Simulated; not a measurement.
CHO2, doublet, at a GFN2-xTB geometry.

The input:
Input:
```yaml
crystal:
  periodic: [false, false, false]
  atoms:
    - {symbol: O, position_ang: [-1.03300099, -0.39412693, -0.00168439]}
    - {symbol: C, position_ang: [-0.02709385, 0.41048045, -0.01284311]}
    - {symbol: O, position_ang: [1.15649400, 0.25596664, 0.00752085]}
    - {symbol: H, position_ang: [-0.82538098, -1.35760035, 0.03036691]}
basis:
  gaussian:
    orbitals: cc-pVDZ
hamiltonian:
  xc: b3lyp
magnetization: {spin_polarized: true, initial_magnetization: 1}
accuracy: high
```

Estimate the number of basis functions that the program with B3LYP/cc-pVDZ returns for this input.

47

Predict the <S^2> from B3LYP/cc-pVDZ.

0.753

Estimate the total energy that B3LYP/cc-pVDZ returns for this input.

-189.1059 Eh
